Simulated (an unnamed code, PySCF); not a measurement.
This singlet lies 0.49 eV below the relaxed triplet at the level frozen-core CCSD(T)/cc-pVTZ // B3LYP-D3(BJ)/def2-TZVP (unnamed code).

B3LYP has the VWN-RPA correlation part, as in Gaussian. 

Computed with B3LYP-D3(BJ)/def2-TZVP in PySCF 2.14.0.

```python
import json, numpy as np
from pyscf import gto, dft
from fastk import lowrank_exchange
atoms = """
B     -0.691679     0.006358     0.088146
Ge     1.227537    -0.265857     0.971068
F      1.929448     0.072554    -0.646102
H     -1.270765    -0.900649    -0.430475
H     -1.194540     1.087594     0.017365
"""
def scf(charge, spin, dm0=None):
    mol = gto.M(atom=atoms, basis='def2-tzvp', ecp={}, charge=charge, spin=spin, verbose=4, max_memory=1680)
    mf = dft.KS(mol, xc='b3lyp').density_fit(auxbasis="def2-universal-jkfit")
    mf.disp = 'd3bj'
    mf.grids.level = 3
    mf.conv_tol = 1e-8
    mf.max_cycle = 60
    mf.kernel(dm0)
    if not mf.converged:
        mf = mf.newton().run(mf.mo_coeff, mf.mo_occ).undo_soscf()
    return mf
mf = scf(0, 0)
lowrank_exchange(mf)  # same exchange matrices as the stock routine, built faster for response steps
e, occ = np.ravel(mf.mo_energy), np.ravel(mf.mo_occ)
ev = 27.211386245988
occupied, empty = np.sort(e[occ > 0]) * ev, np.sort(e[occ == 0]) * ev
print("highest occupied levels (eV):", np.round(occupied[-6:], 3))
print("lowest empty levels (eV):", np.round(empty[:6], 3))
res = dict(converged=bool(mf.converged), energy=mf.e_tot, dispersion=float(mf.get_dispersion()) if mf.do_disp() else 0.0, nlc=bool(mf.do_nlc()), nao=mf.mol.nao, cycles=mf.cycles,
           occupied=occupied[-8:].tolist(), empty=empty[:8].tolist(), dipole=mf.dip_moment().tolist(), s2=float(mf.spin_square()[0]),
           mulliken=mf.mulliken_pop(verbose=3)[1].tolist(), meta_lowdin=mf.mulliken_meta(verbose=3)[1].tolist())
mf.grids = dft.gen_grid.Grids(mf.mol).set(level=1).build()  # coarser grid for the response steps
res["stable_to_uks"] = bool(mf.stability(internal=False, external=True, return_status=True)[3])
json.dump(res, open("result.json", "w"))
```

Output (fastk is a local helper that only speeds up exchange builds; the second block of atomic charges is the meta-Löwdin one):

```
nuclear repulsion = 152.468733792172
number of shells = 46
number of NR pGTOs = 208
number of NR cGTOs = 122
basis = def2-tzvp
ecp = {}

******** <class 'pyscf.df.df_jk.DFRKS'> ********
method = DFRKS
initial guess = minao
damping factor = 0
level_shift factor = 0
DIIS = <class 'pyscf.scf.diis.CDIIS'>
diis_start_cycle = 1
diis_space = 8
diis_damp = 0
SCF conv_tol = 1e-08
SCF conv_tol_grad = None
SCF max_cycles = 60
direct_scf = False
XC library pyscf.dft.libxc version 7.1.2
    S. Lehtola, C. Steigemann, M. J. T. Oliveira, and M. A. L. Marques,  SoftwareX 7, 1–5 (2018)
XC functionals = b3lyp
    P. J. Stephens, F. J. Devlin, C. F. Chabalowski, and M. J. Frisch,  J. Phys. Chem. 98, 11623 (1994)
radial grids:
    Treutler-Ahlrichs [JCP 102, 346 (1995); DOI:10.1063/1.469408] (M4) radial grids

becke partition: Becke, JCP 88, 2547 (1988); DOI:10.1063/1.454033
grids dens level: 3
symmetrized grids: False
small_rho_cutoff = 0
Initial guess from minao.
tot grids = 68568
******** <class 'pyscf.df.df.DF'> ********
auxbasis = def2-universal-jkfit
Calc dispersion correction with DFTD3.
Parameters: xc=b3lyp, version=d3bj, atm=False
init E= -2202.24278223601
  HOMO = -0.219328314116567  LUMO = -0.145017637206369  gap/eV = 2.02210
cycle= 1 E= -2202.86484603728  delta_E= -0.622  |g|= 0.94  |ddm|= 1.71
  HOMO = -0.177817473500902  LUMO = -0.112399516596728  gap/eV = 1.78011
cycle= 2 E= -2202.02725955363  delta_E= 0.838  |g|= 2.41  |ddm|= 1.47
  HOMO = -0.226837248536206  LUMO = -0.110710869396387  gap/eV = 3.15996
cycle= 3 E= -2202.9594446158  delta_E= -0.932  |g|= 0.383  |ddm|= 1.16
  HOMO = -0.229196664126967  LUMO = -0.103152425625745  gap/eV = 3.42984
cycle= 4 E= -2202.9787770778  delta_E= -0.0193  |g|= 0.0919  |ddm|= 0.237
  HOMO = -0.233214769232902  LUMO = -0.105961114448497  gap/eV = 3.46275
cycle= 5 E= -2202.97961222012  delta_E= -0.000835  |g|= 0.0207  |ddm|= 0.042
  HOMO = -0.23178640935582  LUMO = -0.10480235465219  gap/eV = 3.45541
cycle= 6 E= -2202.9797040813  delta_E= -9.19e-05  |g|= 0.0023  |ddm|= 0.0146
  HOMO = -0.232014518141078  LUMO = -0.104853972253398  gap/eV = 3.46021
cycle= 7 E= -2202.97970528504  delta_E= -1.2e-06  |g|= 0.000689  |ddm|= 0.00251
  HOMO = -0.232017915131529  LUMO = -0.104900383914324  gap/eV = 3.45904
cycle= 8 E= -2202.9797054636  delta_E= -1.79e-07  |g|= 0.000161  |ddm|= 0.000944
  HOMO = -0.232025644165176  LUMO = -0.104899328773993  gap/eV = 3.45928
cycle= 9 E= -2202.97970547358  delta_E= -9.98e-09  |g|= 4.75e-05  |ddm|= 0.000203
  HOMO = -0.232015953958722  LUMO = -0.104894789692487  gap/eV = 3.45914
Extra cycle  E= -2202.97970547397  delta_E= -3.91e-10  |g|= 7.31e-05  |ddm|= 0.000109
converged SCF energy = -2202.97970547397
highest occupied levels (eV): [-13.168 -11.011 -10.987 -10.126  -9.938  -6.313]
lowest empty levels (eV): [-2.854 -2.658  0.385  1.677  1.83   2.826]
Calc dispersion correction with DFTD3.
Parameters: xc=b3lyp, version=d3bj, atm=False
Dipole moment(X, Y, Z, Debye): -1.36555, -0.32525,  1.67046
 ** Mulliken atomic charges  **
charge of    0B =     -0.04213
charge of    1Ge =      0.40146
charge of    2F =     -0.39901
charge of    3H =      0.01983
charge of    4H =      0.01985
 ** Mulliken atomic charges  **
charge of    0B =     -0.15981
charge of    1Ge =      0.59492
charge of    2F =     -0.49697
charge of    3H =      0.03093
charge of    4H =      0.03094
tot grids = 22840
rhf_real2complex: lowest eigs of H = [0.07333879 0.08151352 0.19484916]
<class 'pyscf.df.df_jk.DFRKS'> wavefunction is stable in the real -> complex stability analysis
rhf_external: lowest eigs of H = [0.03756977 0.04707874 0.1523958 ]
<class 'pyscf.df.df_jk.DFRKS'> wavefunction is stable in the RHF/RKS -> UHF/UKS stability analysis
```

Cost: very roughly 20 core-seconds.
